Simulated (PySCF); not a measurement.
C6H4ClNO2.
SMILES with atom numbers: `[O:1]=[N+:2]([O-:3])[c:4]1[cH:5][cH:6][cH:7][cH:8][c:9]1[Cl:10]` (hydrogens: H11 on C5; H12 on C6; H13 on C7; H14 on C8)

The calculation used PBE0-D3(BJ)/def2-SVP geometry optimisation, gas phase (PySCF 2.14.0).

**Question.** Give the optimised bond lengths and angles.

**Answer.** 
| bond | length (pm) |
| --- | --- |
| O1=N2, N2–O3 | 120.9 |
| N2–C4 | 146.8 |
| C4–C5 | 139.4 |
| C5–C6 | 138.8 |
| C6–C7 | 139.5 |
| C7–C8 | 139.1 |
| C8–C9 | 139.7 |
| C9–Cl10 | 171.9 |
| C4–C9 | 140.1 |
| C5–H11 | 109.1 |
| C6–H12 | 109.1 |
| C7–H13 | 109.2 |
| C8–H14 | 109.1 |

Bonds in one row agree within 1 pm and their mean is given. A selection of angles:
| angle | degrees |
| --- | --- |
| O1–N2–O3 | 125.7 |
| O1–N2–C4 | 117.7 |
| N2–C4–C5 | 116.6 |
| N2–C4–C9 | 122.6 |
| C5–C4–C9 | 120.8 |
| C4–C5–C6 | 120.2 |
| C5–C6–C7 | 119.4 |
| C6–C7–C8 | 120.4 |
| C7–C8–C9 | 120.7 |
| C8–C9–Cl10 | 118.1 |
| C4–C9–C8 | 118.4 |
| C4–C9–Cl10 | 123.4 |

Dihedral angles: O1–N2–C4–C5 145° (anticlinal). The mirror-image conformer, all signs reversed, is as good.

N2 (nitro nitrogen) is planar (angles 125.7°, 117.7° and 116.5°, sum 360.0°, 0.01 Å off the plane of its three neighbours). The 6-membered ring C4–C5–C6–C7–C8–C9 has internal angles of 118.4° to 120.8° (sum 720°, against 720° for a flat polygon); it is planar, 0.01 Å rms from its mean plane, widest ring torsion 2°. Of the pairs four or more bonds apart, O1···Cl10 is among the closest relative to their van der Waals radii: 2.89 Å, 88 % of the sum of Bondi's values.

Point group: C1 (no symmetry element, even within 0.4 Å). No frequency check.

Timing: the PBE0-D3(BJ)/def2-SVP geometry optimisation behind this (14 atoms in its input) took 83 s on one thread of AMD EPYC 9R45, with a peak memory of 0.69 GiB. The host was shared, so the time is rough.
